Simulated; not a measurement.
Reactions of C2H7BFNS, SMILES `CB(S)C(N)F`.

Program: an electronic-structure code. Geometries: PBE0-D4/def2-TZVP. ΔE: electronic, gas phase. CCSD(T)/CBS adds triple-zeta CCSD(T) − MP2 to the extrapolated MP2 energy (def2 sets, frozen cores). This one scheme is used for every species. Elements past krypton have def2 core potentials. For Sn outer-core shells are correlated without core-valence functions, which leaves a few kJ/mol of doubt a bond. Each species was taken in one conformer, which may not be the lowest. Close contacts that the SMILES don't draw, and that count in the energies: Al···N 2.15 Å in `NC(F)[B](F)[AlH2]`.

| reaction | CCSD/CBS(def2) (kJ/mol) |
| --- | --- |
| `CB(S)C(N)F` + `[OH][SnH3]` → `CB(O)S` + `N[CH](F)[SnH3]` | -69 |
| `CB(S)C(N)F` + `F[BH][AlH2]` → `CBS` + `NC(F)[B](F)[AlH2]` | -43 |
| `CB(S)C(N)F` + `C[SiH2]O[SiH3]` → `CB(S)O[SiH3]` + `C[SiH2]C(N)F` | 14 |
| `CB(S)C(N)F` + `[SH][SnH3]` → `CB(S)S` + `N[CH](F)[SnH3]` | 26 |
| `CB(S)C(N)F` + `[SiH3]C[SiH2]Cl` → `CB(S)C[SiH3]` + `NC(F)[SiH2]Cl` | 15 |
| `CB(S)C(N)F` + CH₄ → `CB(C)S` + `NCF` | -6 |
| `CB(S)C(N)F` + `BCOC` → `COB(C)S` + `BCC(N)F` | -193 |
| `CB(S)C(N)F` + `CC(=N)CCl` → `CB(S)CCl` + `CC(=N)C(N)F` | -19 |
| `CB(S)C(N)F` + `C[SiH2]N` → `CB(N)S` + `C[SiH2]C(N)F` | -41 |
| `CB(S)C(N)F` + H₂S → `NC(F)S` + `CBS` | 53 |

Q: Give the CCSD(T)/CBS values in the same order. (Best estimate.)

A: the program gave: -68, -44, 12, 23, 15, -3, -192, -19, -41, 54 kJ/mol.

Largest T1 diagnostic: 0.014, for `[OH][SnH3]`.

Wall-clock times of runs on species here (3 to 14 atoms): PBE0-D4/def2-TZVP relaxation (28 runs), 0.6 s to 3.4 min each on 2 to 4 threads, plus one NVIDIA H100 GPU for one of the runs; PBE0-D4/def2-TZVP vibrational analysis (18 runs), 1.7 s to 6.1 min each on 2 to 4 threads. They ran on various AMD EPYC and Arm Neoverse processors (where recorded). Some hosts and some GPUs were shared with other jobs. The program was a development build.
